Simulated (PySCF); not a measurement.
## Assignment exercise: C5H10F2OSi

Cartesian coordinates in Å; atom numbers follow the order of the lines, from 1:
```xyz
19

C     2.2930   -0.6891    0.7282
C     1.0266   -0.3275   -0.0166
C     0.6441    1.1458    0.1393
Si   -1.0527    1.5058   -0.6097
C    -2.0236   -0.0177   -0.0018
F    -3.2378   -0.1908   -0.6318
C    -1.1769   -1.2694   -0.1868
F    -0.9628   -1.4525   -1.5336
O     0.0154   -1.2060    0.4916
H     2.1656   -0.5093    1.8067
H     2.5334   -1.7518    0.5806
H     3.1366   -0.0823    0.3692
H     1.1626   -0.5524   -1.0887
H     0.6206    1.4044    1.2125
H     1.4184    1.7789   -0.3243
H    -1.0150    1.5585   -2.0986
H    -1.6555    2.7648   -0.0807
H    -2.2000    0.0827    1.0851
H    -1.7141   -2.1600    0.1818
```

[PySCF 2.14: σ from GIAO-PBE0/pcSseg-1; PBE0-D3(BJ)/def2-SVP geometry; relativity neglected; one computed conformer; equivalent nuclei averaged; gas phase]

Referencing at the same level of theory: ¹³C (σ = 184.41 ppm), ¹H (σ = 31.27 ppm) against TMS.

**Question.** Assign these signals to the numbered atoms. ¹³C{¹H} NMR (computed): δ 109.5 (CH), 83.8 (CH), 64.3 (CH), 26.7 (CH3), 17.0 (CH2).

**Answer.** 
109.5 → C7, sp3 CH bonded to F and O: 2 electronegative neighbours deshield it
83.8 → C5, sp3 CH bonded to F and Si: the inductive effect lowers its shielding
64.3 → C2, sp3 CH bonded to O: pulled downfield by the heteroatom
26.7 → C1, methyl carbon: aliphatic region, no heteroatom directly attached
17.0 → C3, sp3 CH2 bonded to Si

**Question.** Assign these signals to the numbered atoms. ¹H NMR (300 MHz, computed): δ 5.87 (m, 1H), 4.42 (m, 1H), 4.28 (m, 1H), 4.24 (m, 1H), 4.10 (m, 1H), 1.30 (d, 3H), 0.76 (m, 1H), 0.70 (m, 1H).

**Answer.** 
5.87 → H19, hydrogen on an sp3 CH bonded to F and O: its carbon carries F and O, an electronegative neighbour
4.42 → H16, hydrogen on a silicon bonded to 2 C, in a 6-membered ring
4.28 → H18, hydrogen on an sp3 CH bonded to F and Si: its carbon carries F, which withdraws density
4.24 → H17, hydrogen on a silicon bonded to 2 C, in a 6-membered ring
4.10 → H13, hydrogen on an sp3 CH bonded to O: its carbon carries O, an electronegative neighbour
1.30 → H10/H11/H12, hydrogen on a methyl carbon
0.76 → H15, hydrogen on an sp3 CH2 bonded to Si: an electropositive neighbour shields it, as in TMS itself
0.70 → H14, hydrogen on an sp3 CH2 bonded to Si

H18 and H17; H15 and H14 lie closer than the usual error of such a calculation, so a measured spectrum could show them in the other order.

Splittings by ¹⁹F in the carbon and heteronuclear signals aren't shown, as no couplings were computed. Shifts are as computed. Against solution values, carbons near 30 ppm lie about +2 ppm off and those near 130 ppm about +5 ppm. Of 1211 compounds with measured shifts, 218 miss one by over three times the rms of a fit or turn the order of signals round; such compounds aren't used in these exercises. Multiplicities follow the n + 1 count of equivalent neighbours, as no J values were calculated; m marks all less simple cases, F and P coupling included.

Timing: the PBE0/pcSseg-1 NMR shielding run behind this (19 atoms in its input) needed 48 s of wall time on one thread of Arm Neoverse V1, with a peak memory of 0.98 GiB. The host was shared with other jobs, which can slow a run.
